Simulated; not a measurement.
Values are calculated unless marked as measured or tabulated.
All-electron atom: Dy II in [Xe] 4f10 6p1 (not the ground configuration). Level of theory: scalar-relativistic Kohn-Sham, SCAN, spin-polarised, spherical densities, finite nucleus; open shells are filled with parallel spins first (spin-orbit coupling, left out, can overturn this in heavy ions); meta-GGA in the generalised Kohn-Sham scheme; Fermi nuclear charge, rms radius 5.2218 fm (a radial shooting solver on a logarithmic mesh with Libxc functionals).

Normalised radial functions P(r) = r R(r), r in bohr:

r,5p up,4f up,4f down
0.003681,0.0095,0.0000,0.0000
0.005069,0.0162,0.0000,0.0000
0.006925,0.0269,0.0000,0.0000
0.009461,0.0440,0.0000,0.0000
0.01303,0.0706,0.0001,0.0001
0.0178,0.1072,0.0003,0.0003
0.02451,0.1538,0.0010,0.0010
0.03349,0.1981,0.0029,0.0028
0.04612,0.2171,0.0085,0.0084
0.063,0.1722,0.0231,0.0226
0.08607,0.0346,0.0583,0.0571
0.1185,-0.1741,0.1374,0.1344
0.1619,-0.3098,0.2833,0.2771
0.223,-0.1950,0.5166,0.5049
0.3047,0.1705,0.7948,0.7761
0.4195,0.4627,1.0294,1.0052
0.5732,0.2798,1.0915,1.0678
0.783,-0.3117,0.9624,0.9482
1.078,-0.8320,0.7170,0.7171
1.473,-0.9014,0.4635,0.4793
2.029,-0.6086,0.2554,0.2834
2.772,-0.2675,0.1218,0.1487
3.817,-0.0694,0.0461,0.0666
5.214,-0.0116,0.0148,0.0242
7.124,-0.0009,0.0032,0.0061
9.81,0.0000,0.0003,0.0009
13.4,0.0000,0.0000,0.0001

5p up: eigenvalue -33.944 eV, 3 radial nodes at r = 0.0911, 0.267, 0.674 bohr, <r> = 1.53 bohr, 90 % of the charge inside 2.26 bohr. 4f up: eigenvalue -12.372 eV, 0 radial nodes, <r> = 0.853 bohr, 90 % of the charge inside 1.48 bohr. 4f down: eigenvalue -8.406 eV, 0 radial nodes, <r> = 0.900 bohr, 90 % of the charge inside 1.60 bohr.

Empty levels of this run are not shown, since the potential may be unsettled where no density lies.

Run time: the run behind this took 0.35 s of wall time on one thread (processor not recorded).
